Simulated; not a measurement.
The lawrencium ion Lr10+, configuration [Hg] 5f8 6p5 (not the ground configuration).

All-electron calculation, scalar-relativistic Kohn-Sham, r2SCAN, spin-polarised, spherical densities, finite nucleus; open shells are filled with parallel spins first (spin-orbit coupling, left out, can overturn this in heavy ions); meta-GGA in the generalised Kohn-Sham scheme; Fermi nuclear charge, rms radius 5.95 fm (estimated from 0.836 A^(1/3) + 0.57 fm). Program: a radial shooting solver on a logarithmic mesh with Libxc functionals.

Energy parts (eV):
part                       energy
total                 -1019563.31
kinetic                1267766.47
electron-nucleus      -2627662.43
Hartree                 355974.87
exchange-correlation    -15642.22

Orbitals (lengths in bohr, moments of r in powers of bohr; r(max) is where P^2 peaks):
[
 {"orbital": "1s up", "occ.": "1", "eigenvalue (eV)": "-154089.8", "r(max)": "0.006490"},
 {"orbital": "1s down", "occ.": "1", "eigenvalue (eV)": "-154089.7", "r(max)": "0.006490"},
 {"orbital": "2s up", "occ.": "1", "eigenvalue (eV)": "-30338.97", "r(max)": "0.04014"},
 {"orbital": "2s down", "occ.": "1", "eigenvalue (eV)": "-30338.92", "r(max)": "0.04014"},
 {"orbital": "2p up", "occ.": "3", "eigenvalue (eV)": "-24064.93", "r(max)": "0.03566"},
 {"orbital": "2p down", "occ.": "3", "eigenvalue (eV)": "-24064.83", "r(max)": "0.03566"},
 {"orbital": "3s up", "occ.": "1", "eigenvalue (eV)": "-8081.765", "r(max)": "0.1147"},
 {"orbital": "3s down", "occ.": "1", "eigenvalue (eV)": "-8079.863", "r(max)": "0.1147"},
 {"orbital": "3p up", "occ.": "3", "eigenvalue (eV)": "-6378.780", "r(max)": "0.1205"},
 {"orbital": "3p down", "occ.": "3", "eigenvalue (eV)": "-6376.710", "r(max)": "0.1205"},
 {"orbital": "3d up", "occ.": "5", "eigenvalue (eV)": "-5150.990", "r(max)": "0.09928"},
 {"orbital": "3d down", "occ.": "5", "eigenvalue (eV)": "-5149.371", "r(max)": "0.09926"},
 {"orbital": "4s up", "occ.": "1", "eigenvalue (eV)": "-2331.738", "r(max)": "0.2542"},
 {"orbital": "4s down", "occ.": "1", "eigenvalue (eV)": "-2330.824", "r(max)": "0.2543"},
 {"orbital": "4p up", "occ.": "3", "eigenvalue (eV)": "-1776.501", "r(max)": "0.2773"},
 {"orbital": "4p down", "occ.": "3", "eigenvalue (eV)": "-1775.953", "r(max)": "0.2774"},
 {"orbital": "4d up", "occ.": "5", "eigenvalue (eV)": "-1306.253", "r(max)": "0.2798"},
 {"orbital": "4d down", "occ.": "5", "eigenvalue (eV)": "-1305.510", "r(max)": "0.2799"},
 {"orbital": "4f up", "occ.": "7", "eigenvalue (eV)": "-841.4904", "r(max)": "0.2385"},
 {"orbital": "4f down", "occ.": "7", "eigenvalue (eV)": "-839.8764", "r(max)": "0.2388"},
 {"orbital": "5s up", "occ.": "1", "eigenvalue (eV)": "-686.2172", "r(max)": "0.5151"},
 {"orbital": "5s down", "occ.": "1", "eigenvalue (eV)": "-681.1330", "r(max)": "0.5138"},
 {"orbital": "5p up", "occ.": "3", "eigenvalue (eV)": "-506.5651", "r(max)": "0.5779"},
 {"orbital": "5p down", "occ.": "3", "eigenvalue (eV)": "-499.9879", "r(max)": "0.5762"},
 {"orbital": "5d up", "occ.": "5", "eigenvalue (eV)": "-340.2080", "r(max)": "0.6380"},
 {"orbital": "5d down", "occ.": "5", "eigenvalue (eV)": "-332.8587", "r(max)": "0.6362"},
 {"orbital": "5f up", "occ.": "7", "eigenvalue (eV)": "-182.5327", "r(max)": "0.7275"},
 {"orbital": "5f down", "occ.": "1", "eigenvalue (eV)": "-175.2075", "r(max)": "0.7268"},
 {"orbital": "6s up", "occ.": "1", "eigenvalue (eV)": "-231.6456", "r(max)": "1.027"},
 {"orbital": "6s down", "occ.": "1", "eigenvalue (eV)": "-225.7751", "r(max)": "1.031"},
 {"orbital": "6p up", "occ.": "3", "eigenvalue (eV)": "-177.9901", "r(max)": "1.193"},
 {"orbital": "6p down", "occ.": "2", "eigenvalue (eV)": "-173.4921", "r(max)": "1.202"}
]

The highest occupied level is 6p down at -173.49 eV. The density falls to 0.001 e/bohr^3 at r = 2.55 bohr. The electron density at the nucleus is 1.781e+07 e/bohr^3 (large components only). The spin density at the nucleus is -77.1 e/bohr^3 (1s -8.1, 2s -1.3, 3s -87.9, 4s 123.4, 5s -274.7, 6s 171.5). Spin moment in Bohr magnetons: 7.

The calculation behind this needed 0.35 s (wall time) on one thread (processor not recorded).
